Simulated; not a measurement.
Sg4+, configuration [Hg] 5f14 6p5 6d2 7p1 (not the ground configuration). Method: scalar-relativistic Kohn-Sham, r2SCAN, spin-polarised, spherical densities, finite nucleus; open shells are filled with parallel spins first (spin-orbit coupling, left out, can overturn this in heavy ions); meta-GGA in the generalised Kohn-Sham scheme; Fermi nuclear charge, rms radius 5.97 fm (estimated from 0.836 A^(1/3) + 0.57 fm); computed with a radial shooting solver on a logarithmic mesh with Libxc functionals.

Unscreened Slater integrals over Kohn-Sham orbitals (cm^-1). They are taken over the spin-up orbitals. Empty in this configuration: 7s.

\begin{tabular}{lr}
integral & value \\ \hline
F0(7p,7p) & 66419 \\
F2(7p,7p) & 37163 \\
F0(7p,6d) & 77611 \\
F2(7p,6d) & 31549 \\
G1(7p,6d) & 14816 \\
G3(7p,6d) & 12502 \\
F0(7p,5f) & 85349 \\
F2(7p,5f) & 16162 \\
G2(7p,5f) & 4187.2 \\
G4(7p,5f) & 3832.7 \\
F0(7p,6p) & 81533 \\
F2(7p,6p) & 24291 \\
G0(7p,6p) & 4339.6 \\
G2(7p,6p) & 6242.1 \\
F0(7p,7s) & 72572 \\
G1(7p,7s) & 40837 \\
F0(6d,6d) & 109180 \\
F2(6d,6d) & 59305 \\
F4(6d,6d) & 40141 \\
F0(6d,5f) & 134070 \\
F2(6d,5f) & 42865 \\
F4(6d,5f) & 22143 \\
G1(6d,5f) & 17624 \\
G3(6d,5f) & 15089 \\
G5(6d,5f) & 11949 \\
F0(6d,6p) & 123380 \\
F2(6d,6p) & 61920 \\
G1(6d,6p) & 69823 \\
G3(6d,6p) & 44278 \\
F0(6d,7s) & 91692 \\
G2(6d,7s) & 31301 \\
F0(5f,5f) & 232660 \\
F2(5f,5f) & 117430 \\
F4(5f,5f) & 77623 \\
F6(5f,5f) & 57393 \\
F0(5f,6p) & 171900 \\
F2(5f,6p) & 71774 \\
G2(5f,6p) & 39105 \\
G4(5f,6p) & 30259 \\
F0(5f,7s) & 104170 \\
G3(5f,7s) & 6065.3 \\
F0(6p,6p) & 148380 \\
F2(6p,6p) & 81790 \\
F0(6p,7s) & 98281 \\
G1(6p,7s) & 12162 \\
F0(7s,7s) & 82545 \\
\end{tabular}

Derived for the open shells (J is the average intra-shell exchange parameter used in DFT+U). 6p: J = F2/5 = 16360 cm^-1. 6d: Racah B = F2/49 - 5 F4/441 = 755.2 cm^-1, C = 35 F4/441 = 3186 cm^-1, C/B = 4.22, F4/F2 = 0.677, J = (F2 + F4)/14 = 7103 cm^-1. 7p: J = F2/5 = 7433 cm^-1.

Run time: the calculation behind this took 0.43 s (wall time) on one thread (processor not recorded).
